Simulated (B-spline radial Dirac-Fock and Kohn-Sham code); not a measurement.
Energy-loss ionisation edge N3 (4p3/2) of Fm

System: the Fm atom, configuration [Rn] 5f12 7s2. These are calculated numbers from a B-spline atomic structure program; the model is the first Born approximation with generalised oscillator strengths from a Dirac-Hartree-Slater potential (longitudinal and transverse terms; continuum final states only, so no white lines or fine structure). The edge is taken at 1359.2 eV (orbital energy of the model).

The run's input, task.json:

```json
{"items": [{
  "Z": 100,
  "q": 0,
  "cfg": [[1, 0, 2], [2, 0, 2], [2, 1, 6], [3, 0, 2], [3, 1, 6], [3, 2, 10], [4, 0, 2], [4, 1, 6], [4, 2, 10], [4, 3, 14], [5, 0, 2], [5, 1, 6], [5, 2, 10], [5, 3, 12], [6, 0, 2], [6, 1, 6], [7, 0, 2]],
  "A": 257,
  "rrms": 5.8852,
  "do": "eels",
  "beams": [[60, 10], [60, 20], [80, 5], [80, 10], [80, 50], [100, 100], [120, 5], [120, 20], [200, 5], [200, 10], [200, 20], [300, 10], [300, 20], [300, 50]]
}]}
```

Command: `python xray2_run.py task.json out`

Generalised oscillator strength df/dE of the whole subshell in 10⁻³ per eV, against momentum transfer:

```
q (1/a₀)  1 eV above  65 eV above  150 eV above  300 eV above
  0.0400        1.75         1.12          1.05         0.945
  0.0527        1.75         1.12          1.05         0.945
  0.0695        1.75         1.12          1.05         0.945
  0.0916        1.75         1.12          1.05         0.945
   0.121        1.75         1.12          1.05         0.945
   0.159        1.75         1.12          1.05         0.946
   0.210        1.75         1.12          1.05         0.946
   0.277        1.74         1.12          1.06         0.947
   0.365        1.74         1.12          1.06         0.948
   0.481        1.73         1.12          1.06         0.950
   0.634        1.71         1.13          1.06         0.953
   0.836        1.69         1.13          1.07         0.959
    1.10        1.64         1.14          1.08         0.969
    1.45        1.57         1.15          1.10         0.987
    1.91        1.46         1.17          1.13          1.02
    2.52        1.29         1.18          1.19          1.08
    3.33        1.07         1.18          1.27          1.17
    4.39       0.860         1.12          1.38          1.32
    5.78       0.730        0.952          1.43          1.46
    7.62       0.645        0.688          1.25          1.43
    10.0       0.411        0.399         0.804          1.03
    13.2       0.152        0.181         0.345         0.466
    17.5      0.0522       0.0608        0.0957         0.128
    23.0     0.00535       0.0123        0.0159        0.0198
    30.3    0.000947      0.00235       0.00256       0.00290
    40.0    0.000319     0.000682      0.000731      0.000810
```

As q goes to zero the values tend to the optical oscillator strength. At 300 eV above the edge the largest value on this grid is at q = 5.78 per a₀; a free electron at rest would take up the loss of 1659 eV at q = 11.0 per a₀, where the Bethe ridge forms once the loss is well above the edge energy.
